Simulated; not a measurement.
The numbers below are computed, except where a source is named.
Db1.5+, 103.5 electrons, occupied as [Rn] 5f14 6d1 7s1 7p1.5 (fractional occupations, a model configuration). Level of theory: Dirac Kohn-Sham, PBE, spin-unpolarised, spherical densities, finite nucleus; open shells are shared between the two j in proportion to 2j + 1; Fermi nuclear charge, rms radius 5.96 fm (estimated from 0.836 A^(1/3) + 0.57 fm) (a radial shooting solver on a logarithmic mesh with Libxc functionals).

Unscreened Slater integrals over Kohn-Sham orbitals (cm^-1). Large and small components are both included.

integral          value
F0(7p3/2,7p3/2)   51465
F2(7p3/2,7p3/2)   28506
F0(7p3/2,7p1/2)   55318
G2(7p3/2,7p1/2)   27646
F0(7p3/2,6d5/2)   61108
F2(7p3/2,6d5/2)   23480
G1(7p3/2,6d5/2)   13065
G3(7p3/2,6d5/2)   10217
F0(7p3/2,6d3/2)   61710
F2(7p3/2,6d3/2)   22357
G1(7p3/2,6d3/2)   10741
G3(7p3/2,6d3/2)  8781.1
F0(7p1/2,7p1/2)   60816
F0(7p1/2,6d5/2)   69893
G3(7p1/2,6d5/2)   18028
F0(7p1/2,6d3/2)   70823
G1(7p1/2,6d3/2)   22467
F0(6d5/2,6d5/2)   91146
F2(6d5/2,6d5/2)   48241
F4(6d5/2,6d5/2)   32030
F0(6d5/2,6d3/2)   93783
F2(6d5/2,6d3/2)   49515
G2(6d5/2,6d3/2)   49332
G4(6d5/2,6d3/2)   32787
F0(6d3/2,6d3/2)   96715
F2(6d3/2,6d3/2)   51228

The calculation behind this took 0.24 s (wall time) on one thread (processor not recorded).
